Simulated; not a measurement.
`BCC(C)N` and `CBC(C)N` differ in one atom or group.

PBE0-D4/def2-TZVP geometries, multiplicity 1. Each molecule was computed in one conformer, which needn't be the lowest.

| property | `BCC(C)N` |
| --- | --- |
| HOMO energy (PBE0/def2-TZVPP) / eV | -6.89 |
| size of the dipole moment (B3LYP/def2-TZVPP) / D | 1.28 |
| LUMO energy (PBE0/def2-TZVPP) / eV | -1.24 |
| HOMO energy (ωB97M-V/def2-TZVPP) / eV | -9.30 |
| HOMO–LUMO gap (B3LYP/def2-TZVPP) / eV | 5.17 |
| LUMO energy (B3LYP/def2-TZVPP) / eV | -1.48 |

Q: What does the change do to each property? (An estimate is asked.)

A: The calculation gave: 
```json
{"property": "HOMO energy (PBE0/def2-TZVPP) / eV", "`CBC(C)N`": "-6.73", "shift": "0.16"}
{"property": "size of the dipole moment (B3LYP/def2-TZVPP) / D", "`CBC(C)N`": "1.23", "shift": "-0.05"}
{"property": "LUMO energy (PBE0/def2-TZVPP) / eV", "`CBC(C)N`": "-0.72", "shift": "0.52"}
{"property": "HOMO energy (ωB97M-V/def2-TZVPP) / eV", "`CBC(C)N`": "-9.14", "shift": "0.16"}
{"property": "HOMO–LUMO gap (B3LYP/def2-TZVPP) / eV", "`CBC(C)N`": "5.55", "shift": "0.38"}
{"property": "LUMO energy (B3LYP/def2-TZVPP) / eV", "`CBC(C)N`": "-0.96", "shift": "0.52"}
```

With PBE0 the HOMO rises by 0.16 eV and the LUMO rises by 0.52 eV, so the gap widens by about 0.36 eV. PBE moves the HOMO by 0.13 eV and ωB97M-V by 0.16 eV. Dipoles are sizes alone; their direction can turn.

B3LYP here is the variant with VWN-RPA as its local correlation; programs differ in this.

Positive LUMOs are unbound, so they and the gaps depend on the basis.

Wall times of runs on species here (15 atoms): PBE0-D4/def2-TZVPP single point (2 runs), 3.4 to 3.8 s each; wB97M-V/def2-TZVPP single point (2 runs), 14 to 15 s each; PBE0-D4/def2-TZVP relaxation (2 runs), 33 to 53 s each. They ran on 4 threads of Arm Neoverse V1. The hosts were shared, so the times are rough. The program was a development build.
